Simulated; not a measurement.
Reactions of `C[CH2][AlH][O][SiH3]`.

Calculated with an electronic-structure code (gas phase, PBE0-D4/def2-TZVP geometries, no zero-point term in ΔE). CCSD(T)/CBS is the MP2 limit (def2-TZVPP, def2-QZVPP) plus CCSD(T) − MP2 in def2-TZVPP, frozen cores. This one scheme is used for every species. DFT in def2-TZVPP. def2 core potentials past Kr. For Br, Te outer-core shells are correlated without core-valence functions, which leaves a few kJ/mol of doubt a bond. Scalar relativity is left out up to krypton. One conformer a species, not always the lowest.

```json
{"reaction": "`C[CH2][AlH][O][SiH3]` + `CN(C)N` → `CN(C)N[SiH3]` + `C[CH2][AlH][OH]`", "ωB97M-V (eV)": "0.80", "r2SCAN-D4 (eV)": "0.82", "HF/CBS(def2) (eV)": "1.05", "CCSD/CBS(def2) (eV)": "0.85", "CCSD(T)/CBS(def2) (eV)": "0.82"}
{"reaction": "`C[CH2][AlH][O][SiH3]` + `[CH2]1[NH][AlH]1` → `[SiH3][N]1[CH2][AlH]1` + `C[CH2][AlH][OH]`", "ωB97M-V (eV)": "0.41", "r2SCAN-D4 (eV)": "0.41", "HF/CBS(def2) (eV)": "0.55", "CCSD/CBS(def2) (eV)": "0.43", "CCSD(T)/CBS(def2) (eV)": "0.41"}
{"reaction": "`C[CH2][AlH][O][SiH3]` + `OC(=S)O[SiH3]` → `[SiH3][O][AlH][O][SiH3]` + `CCC(O)=S`", "ωB97M-V (eV)": "-1.43", "r2SCAN-D4 (eV)": "-1.42", "HF/CBS(def2) (eV)": "-1.68", "CCSD/CBS(def2) (eV)": "-1.61", "CCSD(T)/CBS(def2) (eV)": "-1.58"}
{"reaction": "`C[CH2][AlH][O][SiH3]` + `SS` → `CSS` + `[CH3][AlH][O][SiH3]`", "ωB97M-V (eV)": "-0.21", "r2SCAN-D4 (eV)": "-0.26", "HF/CBS(def2) (eV)": "-0.20", "CCSD/CBS(def2) (eV)": "-0.20", "CCSD(T)/CBS(def2) (eV)": "-0.22"}
{"reaction": "`C[CH2][AlH][O][SiH3]` + H₂S → `C[CH2][AlH][SH]` + silanol", "ωB97M-V (eV)": "0.45", "r2SCAN-D4 (eV)": "0.41", "HF/CBS(def2) (eV)": "0.60", "CCSD/CBS(def2) (eV)": "0.47", "CCSD(T)/CBS(def2) (eV)": "0.44"}
{"reaction": "`C[CH2][AlH][O][SiH3]` + H–F → `F[SiH3]` + `C[CH2][AlH][OH]`", "ωB97M-V (eV)": "-0.21", "r2SCAN-D4 (eV)": "-0.21", "HF/CBS(def2) (eV)": "-0.21", "CCSD/CBS(def2) (eV)": "-0.16", "CCSD(T)/CBS(def2) (eV)": "-0.16"}
{"reaction": "`C[CH2][AlH][O][SiH3]` + `[SH][Al]([SH])[Br]` → `C[CH2][AlH][Br]` + `[SiH3][O][Al]([SH])[SH]`", "ωB97M-V (eV)": "-0.05", "r2SCAN-D4 (eV)": "-0.05", "HF/CBS(def2) (eV)": "-0.10", "CCSD/CBS(def2) (eV)": "-0.06", "CCSD(T)/CBS(def2) (eV)": "-0.05"}
{"reaction": "`C[CH2][AlH][O][SiH3]` + `[SiH3]C#CS` → `[SiH3]C#CS[SiH3]` + `C[CH2][AlH][OH]`", "ωB97M-V (eV)": "0.52", "r2SCAN-D4 (eV)": "0.48", "HF/CBS(def2) (eV)": "0.79", "CCSD/CBS(def2) (eV)": "0.55", "CCSD(T)/CBS(def2) (eV)": "0.51"}
{"reaction": "`C[CH2][AlH][O][SiH3]` + `C[SiH](N)S` → `C[SiH](S)N[SiH3]` + `C[CH2][AlH][OH]`", "ωB97M-V (eV)": "0.54", "r2SCAN-D4 (eV)": "0.55", "HF/CBS(def2) (eV)": "0.76", "CCSD/CBS(def2) (eV)": "0.57", "CCSD(T)/CBS(def2) (eV)": "0.54"}
{"reaction": "`C[CH2][AlH][O][SiH3]` + `OC([SiH3])[TeH]` → `C[CH2][AlH][TeH]` + `OC([SiH3])O[SiH3]`", "ωB97M-V (eV)": "0.65", "r2SCAN-D4 (eV)": "0.65", "HF/CBS(def2) (eV)": "0.66", "CCSD/CBS(def2) (eV)": "0.73", "CCSD(T)/CBS(def2) (eV)": "0.73"}
```

Largest T1 diagnostic: 0.016, for `OC(=S)O[SiH3]`.

Wall times of runs on species here (2 to 15 atoms): PBE0-D4/def2-TZVPP single point (27 runs), 0.15 to 8.5 s each on 2 to 4 threads, plus one NVIDIA H100 GPU for one of the runs; B97M-V/def2-TZVPP single point (18 runs), 0.45 to 26 s each on 2 to 4 threads; wB97M-V/def2-TZVPP single point (27 runs), 0.55 to 32 s each on 2 to 4 threads, plus one NVIDIA H100 GPU for one of the runs; MP2/def2-QZVPP single point (22 runs), 3.7 to 55 s each on 2 to 4 threads, plus one NVIDIA H100 GPU for one of the runs; PBE0-D4/def2-TZVP relaxation (27 runs), 0.6 s to 3 min each on 2 to 4 threads, plus one NVIDIA H100 GPU for 2 of the runs; CCSD(T)/def2-TZVPP single point (27 runs), 0.25 s to 13 min each on 2 to 4 threads, plus one NVIDIA H100 GPU for 2 of the runs. They ran on various AMD EPYC and Arm Neoverse processors (where recorded). Some hosts and some GPUs were shared with other jobs. The program was a development build.
